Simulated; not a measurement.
`C#C[SiH2]B(C)F` + `BO` → `CB(F)[SiH2]O` + `BC#C`  (redistribution)

Calculated with an electronic-structure code (gas phase, PBE0-D4/def2-TZVP geometries, no zero-point term in ΔE). CCSD(T)/CBS is the MP2 limit (def2-TZVPP, def2-QZVPP) plus CCSD(T) − MP2 in def2-TZVPP, frozen cores. This one scheme is used for every species. DFT in def2-TZVPP. B3LYP here is the variant with VWN-RPA as its local correlation; programs differ in this. One conformer a species, not always the lowest.

`C#C[SiH2]B(C)F`:

Cartesian coordinates in Å:
```
C 0.800 -0.693 -2.580
C 0.587 -1.008 -1.435
Si 0.244 -1.416 0.314
B -0.388 0.252 1.317
C -0.544 1.656 0.672
F -0.674 0.086 2.607
H 0.991 -0.425 -3.594
H 1.488 -1.961 0.923
H -0.793 -2.483 0.355
H -1.227 1.597 -0.184
H 0.413 1.972 0.240
H -0.897 2.423 1.364
```

`BO`:

```xyz
5

B     0.069   -0.243    0.336
O     0.395    0.454   -0.770
H     0.962   -0.799    0.906
H    -1.070   -0.293    0.716
H    -0.357    0.881   -1.189
```

`CB(F)[SiH2]O`:

Z-matrix (Å, degrees):
```
C
B 1 1.558
H 1 1.094 2 111.8
H 1 1.099 2 108.0 3 -115.7
H 1 1.092 2 113.5 3 125.0
F 2 1.334 1 118.6 3 -140.1
Si 2 2.044 1 125.0 3 41.3
O 7 1.658 2 112.9 1 -5.0
H 7 1.496 2 109.4 1 118.9
H 7 1.487 2 110.6 1 -122.4
H 8 0.957 7 117.5 2 66.3
```

`BC#C`:

```xyz
6

B    -0.963   -0.593   -0.071
C     0.312    0.192    0.023
C     1.340    0.825    0.099
H    -2.009   -0.052    0.121
H    -0.927   -1.756   -0.338
H     2.246    1.383    0.166
```

```json
{"level": "r2SCAN-D4", "ΔE (kJ/mol)": "46.1", "difference from CCSD(T)/CBS": "-3.6"}
{"level": "B3LYP-D4", "ΔE (kJ/mol)": "46.1", "difference from CCSD(T)/CBS": "-3.6"}
{"level": "ωB97X-V", "ΔE (kJ/mol)": "49.1", "difference from CCSD(T)/CBS": "-0.6"}
{"level": "ωB97M-V", "ΔE (kJ/mol)": "50.1", "difference from CCSD(T)/CBS": "0.4"}
{"level": "B2PLYP", "ΔE (kJ/mol)": "46.8", "difference from CCSD(T)/CBS": "-2.9"}
{"level": "r2SCAN", "ΔE (kJ/mol)": "45.5", "difference from CCSD(T)/CBS": "-4.2"}
{"level": "B3LYP", "ΔE (kJ/mol)": "43.6", "difference from CCSD(T)/CBS": "-6.1"}
{"level": "HF/def2-TZVPP", "ΔE (kJ/mol)": "38.0", "difference from CCSD(T)/CBS": "-11.7"}
{"level": "MP2/def2-TZVPP", "ΔE (kJ/mol)": "52.9", "difference from CCSD(T)/CBS": "3.2"}
{"level": "SCS-MP2/def2-TZVPP", "ΔE (kJ/mol)": "50.8", "difference from CCSD(T)/CBS": "1.1"}
{"level": "CCSD/def2-TZVPP", "ΔE (kJ/mol)": "49.8", "difference from CCSD(T)/CBS": "0.1"}
{"level": "HF/def2-QZVPP", "ΔE (kJ/mol)": "37.3", "difference from CCSD(T)/CBS": "-12.4"}
{"level": "MP2/def2-QZVPP", "ΔE (kJ/mol)": "51.2", "difference from CCSD(T)/CBS": "1.5"}
{"level": "SCS-MP2/def2-QZVPP", "ΔE (kJ/mol)": "49.2", "difference from CCSD(T)/CBS": "-0.5"}
{"level": "HF/CBS(def2)", "ΔE (kJ/mol)": "37.2", "difference from CCSD(T)/CBS": "-12.5"}
{"level": "MP2/CBS(def2)", "ΔE (kJ/mol)": "50.4", "difference from CCSD(T)/CBS": "0.7"}
{"level": "CCSD(T)/CBS", "ΔE (kJ/mol)": "49.7", "difference from CCSD(T)/CBS": "0"}
```

Largest T1 diagnostic among the species: 0.014.

In def2-TZVPP, CCSD(T) changes the Hartree–Fock value by +14.2 kJ/mol (the triples alone add +2.4 kJ/mol) and MP2 changes it by +14.9 kJ/mol.

CCSD(T)/CBS has its own doubt, a few kJ/mol and more with outer-core shells, so smaller differences from it don't rank the levels.

Wall-clock times of runs on species here (5 to 12 atoms): PBE0-D4/def2-TZVPP single point (4 runs), 0.65 to 2.9 s each on 2 to 4 threads; r2SCAN-D4/def2-TZVPP single point (4 runs), 1.5 to 4.7 s each on 2 to 4 threads; wB97X-V/def2-TZVPP single point (4 runs), 2.3 to 8 s each on 2 to 4 threads; PBE0-D4/def2-TZVP vibrational analysis, 13 s on 2 threads; CCSD(T)/def2-QZVPP single point, 37 s on 2 threads; CCSD(T)/def2-TZVPP single point (4 runs), 2.5 s to 3.6 min each on 2 to 4 threads. The processor was Arm Neoverse V2 (where recorded). Some hosts were shared with other jobs. The program was a development build.
